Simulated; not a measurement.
All-electron atom: Fl in [Rn] 5f14 6d9.5 7s1.5 7p3 (fractional occupations, a model configuration). Method: scalar-relativistic Kohn-Sham, PBEsol, spin-polarised, spherical densities, point nucleus; open shells are filled with parallel spins first (spin-orbit coupling, left out, can overturn this in heavy ions); computed with a radial shooting solver on a logarithmic mesh with Libxc functionals.

Radial electron density D(r) = 4 pi r^2 rho(r):

```
   r/bohr * D(r) (the largest magnitude, 241, reaches the edge; | marks zero)
 0.001596 |                          *
 0.002198 |                                *
 0.003051 |                                     *
 0.004202 |                                         *
 0.005787 |                                        *
 0.008033 |                                     *
  0.01106 |                                 *
  0.01523 |                                    *
  0.02098 |                                              *
  0.02912 |                                                      *
  0.04011 |                                                *
  0.05523 |                                          *
  0.07667 |                                                    *
   0.1056 |                                                  *
   0.1454 |                                     *
   0.2002 |                                          *
    0.278 |                             *
   0.3828 |                 *
   0.5272 |                 *
   0.7318 |          *
    1.008 |     *
    1.388 |  *
    1.911 |*
    2.653 |*
    3.654 *
    5.032 *
    6.985 *
    9.619 *
```

D(r) has 5 maxima, at r = 0.00481, 0.0298, 0.0878, 0.207, 0.475 bohr, and minima at 0.0117, 0.0535, 0.150, 0.392 bohr, inside which lie 1.77, 10.44, 30.25, 62.88 electrons.

The calculation behind this took 0.46 s on one thread (processor not recorded).
